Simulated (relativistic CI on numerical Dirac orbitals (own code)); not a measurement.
# Line list: Forbidden lines, Md LXXXII

Computed by Dirac-Coulomb-Breit CI, separate exchange-only KLI orbitals for each configuration, model QED (radiative potential, 1s self-energy scaled to tabulated hydrogen-like ionisation energies), unscaled Slater integrals (own radial code, finite nucleus).

Configuration list (outside the closed core [Ne]): 3s2.3p6.3d2, 3s2.3p5.3d3, 3s.3p6.3d3, 3s2.3p6.3d.4s, 3s2.3p6.3d.4p, 3s2.3p6.3d.4d, 3s2.3p5.3d2.4s, 3s2.3p6.3d.4f, 3s2.3p5.3d2.4p, 3s2.3p6.4s2, 3s2.3p5.3d2.4d, 3p6.3d4, 3p5.3d5, 3p5.3d4.4s. Double excitations out of closed p, d and f shells are left out; levels of such configurations are missing from the list, as are those of other unlisted configurations, and high levels can miss mixing partners. These lack a partner that the ground configuration has and come out too high: 3s2.3p5.3d2.4p, 3s2.3p5.3d2.4d.

```csv
λ vac (Å),Lower,Upper,Type,A (s⁻¹),gf,Branching (%)
7.6085,3s2.3p5.3d3 3I°_7 [40],3s2.3p5.3d3 3I°_6 [105],M1,2.06e+10,2.32e-03,51.5
7.6319,3s2.3p5.3d3 5G°_6 [38],3s2.3p5.3d3 3G°_5 [100],M1,1.67e+10,1.60e-03,35.4
7.6526,3s2.3p5.3d3 5G°_5 [37],3s2.3p5.3d3 5G°_4 [98],M1,8.70e+09,6.88e-04,7.6
7.6582,3s2.3p5.3d3 1G°_4 [51],3s2.3p5.3d3 3G°_3 [107],M1,1.32e+10,8.10e-04,2.7
7.6918,3s2.3p5.3d3 3G°_5 [41],3s2.3p5.3d3 3G°_5 [100],M1,4.83e+09,4.72e-04,10.3
7.7016,3s2.3p5.3d3 3H°_6 [48],3s2.3p5.3d3 3I°_6 [105],M1,1.07e+10,1.24e-03,26.8
7.7155,3s2.3p5.3d3 3G°_5 [71],3s2.3p5.3d3 3F°_4 [128],M1,8.68e+09,6.97e-04,10.0
7.7353,3s2.3p5.3d3 3G°_5 [41],3s2.3p5.3d3 5G°_4 [98],M1,7.60e+09,6.14e-04,6.7
7.7668,3s2.3p5.3d3 3F°_4 [47],3s2.3p5.3d3 3G°_5 [100],M1,1.72e+09,1.71e-04,3.7
7.7675,3s2.3p5.3d3 3H°_6 [48],3s2.3p5.3d3 3G°_5 [100],M1,1.85e+09,1.84e-04,3.9
7.8111,3s2.3p5.3d3 3F°_4 [47],3s2.3p5.3d3 5G°_4 [98],M1,3.34e+09,2.75e-04,2.9
7.8462,3s2.3p5.3d3 3G°_3 [55],3s2.3p5.3d3 3P°_2 [101],M1,5.71e+09,2.63e-04,2.6
7.8826,3s2.3p5.3d3 1H°_5 [57],3s2.3p5.3d3 3I°_6 [105],M1,3.43e+09,4.16e-04,8.6
7.9201,3s2.3p5.3d3 1D°_2 [58],3s2.3p5.3d3 3P°_2 [101],M1,8.16e+09,3.84e-04,3.7
7.9516,3s2.3p5.3d3 1H°_5 [57],3s2.3p5.3d3 3G°_5 [100],M1,4.48e+09,4.67e-04,9.5
7.9590,3s2.3p5.3d3 3F°_4 [56],3s2.3p5.3d3 5G°_4 [98],M1,2.72e+09,2.33e-04,2.4
7.9821,3s2.3p5.3d3 3F°_4 [77],3s2.3p5.3d3 3F°_4 [128],M1,1.17e+10,1.01e-03,13.5
8.0353,3s2.3p5.3d3 3S°_1 [63],3s2.3p5.3d3 3P°_2 [101],M1,5.69e+09,2.76e-04,2.6
8.0848,3s2.3p5.3d3 1G°_4 [65],3s2.3p5.3d3 3G°_5 [100],M1,3.13e+09,3.38e-04,6.7
8.0977,3s2.3p5.3d3 3F°_3 [62],3s2.3p5.3d3 5G°_4 [98],M1,3.83e+09,3.38e-04,3.4
```

Terms are leading LS components. Brackets give the number of a level in order of energy, since labels repeat. The list gives strong lines, with weight on those to low levels, among the lowest 200 of 1552 levels, so that lines to higher ones, which can be the strongest, are missing. Levels whose partners in the same complex of configurations lie outside the list can be far off, and so can their lines. Rates are taken at the computed energies, electric ones in the length gauge.

At this charge energies of transitions that change n are usually good to better than 1 %, and those within a shell (Δn = 0) to a few per cent.

LS names give the leading component of a level, which can be under half, so a name can repeat, a term be missing and a line seem to break the LS rules.

Time and hardware: the calculation behind this needed 0.94 s of wall time on one thread of Arm Neoverse V2. The host was shared with other jobs, which can slow a run.
